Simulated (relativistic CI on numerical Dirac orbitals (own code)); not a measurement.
Method of calculation: Dirac-Coulomb-Breit CI, KLI orbitals optimised for each configuration, a model potential for QED, unscaled Slater integrals (own radial code, finite nucleus).

Configurations in the expansion (outside the closed core 1s2): 2s2, 2s 2p, 2p2, 2p 3s, 2p 3p, 2s 3s, 2s 3p, 2s 3d, 2s 4s, 2s 4p, 2s 4d, 2s 4f, 2s 5s, 2s 5p, 3s2, 2s 5d, 2s 5f, 2s 5g, 3s 3p, 3p2. Levels of other configurations are missing.

At this charge energies of transitions that change n are usually good to better than 1 %, and those within a shell (Δn = 0) to a few per cent.

Outline of the computed level scheme of Md XCVIII. Lowest level of each configuration: 2s2 1S_0 at 0.0 eV; 2s 2p 3P°_0 at 306.7 eV; 2p2 3P_0 at 837.1 eV; 2s 3s 3S_1 at 23658.5 eV; 2s 3p 3P°_1 at 23789.5 eV; 2p 3s 3P°_0 at 24023.5 eV; 2p 3p 3D_1 at 24094.8 eV; 2s 3d 3D_1 at 25798.9 eV; 2s 4s 3S_1 at 31598.5 eV.

Some strong electric-dipole decays among the lowest 34 levels: 2s 3d 3D_2 → 2s 2p 3P°_1 (6.5e+15 s⁻¹); 2s 3d 3D_3 → 2s 2p 3P°_2 (6.0e+15 s⁻¹); 2s 3d 1D_2 → 2s 2p 1P°_1 (5.3e+15 s⁻¹); 2s 3d 3D_1 → 2s 2p 3P°_0 (4.2e+15 s⁻¹); 2p 3p 3P_0 → 2s 2p 3P°_1 (3.5e+15 s⁻¹); 2p 3p 3P_1 → 2s 2p 3P°_2 (2.8e+15 s⁻¹); 2p 3p 3D_1 → 2s 2p 3P°_1 (2.3e+15 s⁻¹); 2s 3p 3P°_1 → 2s2 1S_0 (2.2e+15 s⁻¹).

LS names give the leading component of a level, which can be under half, so a name can repeat, a term be missing and a line seem to break the LS rules.

The run behind this took 1.5 s of wall time on one thread (processor not recorded).
